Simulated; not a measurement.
Species: Pa4+. Configuration: [Xe] 4f14 5d10 5f1 6s1.75 6p6 6f0.25 (fractional occupations, a model configuration). Calculated with a radial shooting solver on a logarithmic mesh with Libxc functionals: Dirac Kohn-Sham, PBE, spin-unpolarised, spherical densities, point nucleus; open shells are shared between the two j in proportion to 2j + 1. Some entries of the table are withheld. Estimate them.

| orbital | occ. | eigenvalue (eV) | <r> (bohr) | <1/r> (bohr^-1) |
|---|---|---|---|---|
| 1s1/2 | 2 | -112834.0 | 0.01386 | 120.7 |
| 2s1/2 | 2 | -21016.75 | 0.05744 | (1) |
| 2p1/2 | 2 | -20254.46 | (2) | 30.30 |
| 2p3/2 | 4 | -16626.90 | (3) | 22.50 |
| 3s1/2 | 2 | -5314.550 | 0.1495 | 11.07 |
| 3p1/2 | 2 | -4969.427 | 0.1406 | 10.96 |
| 3p3/2 | 4 | -4136.014 | 0.1588 | 8.902 |
| 3d3/2 | 4 | -3589.615 | 0.1370 | 8.805 |
| 3d5/2 | 6 | -3419.662 | 0.1424 | 8.386 |
| 4s1/2 | 2 | -1373.817 | 0.3256 | 4.739 |
| 4p1/2 | 2 | -1219.086 | 0.3242 | 4.624 |
| 4p3/2 | 4 | -1003.031 | 0.3605 | 3.917 |
| 4d3/2 | 4 | -756.6195 | 0.3578 | 3.735 |
| 4d5/2 | 6 | -716.7892 | 0.3688 | 3.588 |
| 4f5/2 | 6 | -393.3277 | 0.3596 | 3.316 |
| 4f7/2 | 8 | -383.0586 | 0.3651 | 3.260 |
| 5s1/2 | 2 | -333.3650 | 0.6821 | 2.092 |
| 5p1/2 | 2 | -273.9400 | 0.7109 | 1.979 |
| 5p3/2 | 4 | -223.5438 | 0.7894 | 1.719 |
| 5d3/2 | 4 | -136.6600 | 0.8871 | 1.498 |
| 5d5/2 | 6 | -129.1749 | 0.9147 | 1.444 |
| 6s1/2 | 1.75 | -82.7122 | 1.476 | 0.9025 |
| 6p1/2 | 2 | -64.9332 | 1.625 | 0.8106 |
| 6p3/2 | 4 | -55.6465 | 1.811 | 0.7130 |
| 5f5/2 | 0.428571 | -39.9713 | 1.363 | 0.9572 |
| 5f7/2 | 0.571429 | -39.1029 | 1.388 | 0.9386 |
| 6d3/2 | 0 | -33.7621 | 2.333 | 0.5463 |
| 6d5/2 | 0 | -32.7494 | 2.400 | 0.5299 |
| 7s1/2 | 0 | -30.6620 | 3.096 | 0.4171 |
| 7p1/2 | 0 | (4) | 3.478 | 0.3702 |
| 7p3/2 | 0 | (5) | 3.781 | 0.3383 |
| 6f5/2 | 0.107143 | -16.1564 | 4.123 | 0.3129 |
| 6f7/2 | 0.142857 | -16.0481 | 4.158 | 0.3108 |

Answer. 
(1) 2s1/2 <1/r> (bohr^-1): 30.41
(2) 2p1/2 <r> (bohr): 0.04660
(3) 2p3/2 <r> (bohr): 0.05670
(4) 7p1/2 eigenvalue (eV): -25.4649
(5) 7p3/2 eigenvalue (eV): -23.2801

Time and hardware: the calculation behind this took 0.35 s on one thread of Arm Neoverse N1. The host was shared with other jobs.
